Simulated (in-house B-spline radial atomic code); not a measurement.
Atomic self-consistent-field run: Mt⁺ (with a hole in an inner shell). Method: Dirac-Hartree-Fock, average of the jj configuration, Fermi nucleus of rms radius 6.01962 fm. Calculated with an all-electron radial atomic-structure program (B-spline basis).

In the input, a minus or plus after the letter marks the j = l - 1/2 or j = l + 1/2 subshell.

Command:
```bash
python run_scf.py task.json out
```
Settings (nuclear radius in fm, mass in u):
```
Z                109
configuration    1s2 2s2 2p6 3s2 3p-2 3p+3 3d10 4s2 4p6 4d10 4f14 5s2 5p6 5d10 5f14 6s2 6p6 6d7 7s2
hamiltonian      dirac
method           hf
spin_polarised   False
nucleus          fermi
rms_radius       6.01962
atomic_mass      277.15353
speed_of_light   137.035999084
```

Output (hartree, bohr):
```
 radial grid: 80 intervals, B-splines of order 8, outer radius 60 bohr

 iter        energy (Eh)    residual
    1      -43667.034192    3.50e+00
    2      -43671.681959    2.51e-01
    3      -43672.030307    1.18e-01
    4      -43672.051454    5.02e-02
    5      -43672.054469    9.58e-03
    6      -43672.054730    1.12e-03
    7      -43672.054739    9.22e-05
    8      -43672.054739    6.32e-05
    9      -43672.054739    7.29e-06
   10      -43672.054739    6.39e-07

 total energy                    -43672.05474
 kinetic                           60523.9342
 electron-nucleus                -119163.0162
 electron-electron                 14967.0273

 first-order corrections (not in the total)
   Gaunt                            78.7176
   retardation                      -7.9799
   frequency dependence             -2.1502
   self-energy                      74.8293
   Uehling                         -25.3572
   Wichmann-Kroll                    1.5764
   recoil                            0.0435

 orbital      occ     eigenvalue          <r>       <r^2>       <1/r>       <r^4>       r_max    small
 1s1/2      2.000     -6577.7347    0.0103415 0.000155072     173.586 7.42872e-08    0.005679  1.92e-01
 2s1/2      2.000     -1331.1518    0.0424225  0.00221118     46.0288 9.07306e-06     0.03649  4.71e-02
 2p1/2      2.000     -1292.9781    0.0332341  0.00144509     46.3967 4.82854e-06     0.02429  4.76e-02
 2p3/2      4.000      -950.4761    0.0460731  0.00259466     27.8145 1.33479e-05     0.03573  3.66e-02
 3s1/2      2.000      -359.5938     0.111792    0.014491     16.2791 0.000323003      0.1045  1.66e-02
 3p1/2      2.000      -342.0369     0.103703    0.012725       16.27 0.000263138     0.09541  1.66e-02
 3p3/2      3.000      -258.9542     0.126756   0.0187623     11.3138 0.000557434      0.1176  1.34e-02
 3d3/2      4.000      -231.4290     0.107935   0.0136877     11.2183 0.000330378     0.08907  1.33e-02
 3d5/2      6.000      -216.5369     0.114176   0.0151905     10.4409 0.000398452     0.09454  1.26e-02
 4s1/2      2.000      -104.1412     0.239492   0.0649646       6.953  0.00602938       0.231  6.41e-03
 4p1/2      2.000       -95.4711     0.235227   0.0632231     6.86986   0.0058428      0.2255  6.34e-03
 4p3/2      4.000       -71.5273     0.275627   0.0865284     5.24717   0.0108555      0.2656  5.23e-03
 4d3/2      4.000       -58.0972     0.267313    0.082352     5.04993   0.0103145      0.2512  4.93e-03
 4d5/2      6.000       -54.0670     0.278501   0.0891566     4.76902   0.0120295      0.2618  4.66e-03
 4f5/2      6.000       -36.3991     0.257174   0.0762872     4.55777  0.00980764      0.2141  4.31e-03
 4f7/2      8.000       -35.1833     0.262524   0.0793419     4.45059   0.0105547      0.2187  4.20e-03
 5s1/2      2.000       -27.4118     0.478373     0.25601     3.17644   0.0910455      0.4621  2.34e-03
 5p1/2      2.000       -23.5150     0.487625    0.267207     3.07152    0.100744      0.4673  2.23e-03
 5p3/2      4.000       -16.8347     0.567761    0.361798     2.45054    0.184731      0.5424  1.78e-03
 5d3/2      4.000       -11.0756     0.603638    0.413028     2.24142    0.251539       0.562  1.54e-03
 5d5/2      6.000       -10.0769     0.628829    0.447887     2.12701    0.295857      0.5842  1.43e-03
 5f5/2      6.000        -3.1850     0.739245    0.636449     1.75328     0.68732      0.6331  1.02e-03
 5f7/2      8.000        -2.9740     0.757111    0.668019     1.70759    0.761795      0.6462  9.79e-04
 6s1/2      2.000        -5.3336     0.997629     1.11136     1.39595     1.75457      0.9302  6.69e-04
 6p1/2      2.000        -3.8959      1.07076     1.28686     1.28696     2.41872      0.9807  5.83e-04
 6p3/2      4.000        -2.5057      1.30298     1.90816      1.0052     5.41767        1.17  3.94e-04
 6d3/2      2.800        -0.8529      1.71323      3.3864    0.756567     19.3235       1.416  2.27e-04
 6d5/2      4.200        -0.7596      1.83413     3.88637    0.700867     25.6385       1.503  1.94e-04
 7s1/2      2.000        -0.7144      2.52977     7.20995    0.509389     78.6951       2.203  1.06e-04
```

Time taken, with all properties: 2.3 s on 1 thread of x86-64 server CPU (shared host).

For the Dirac Hamiltonian the kinetic term is c α·p + (β - 1)c².
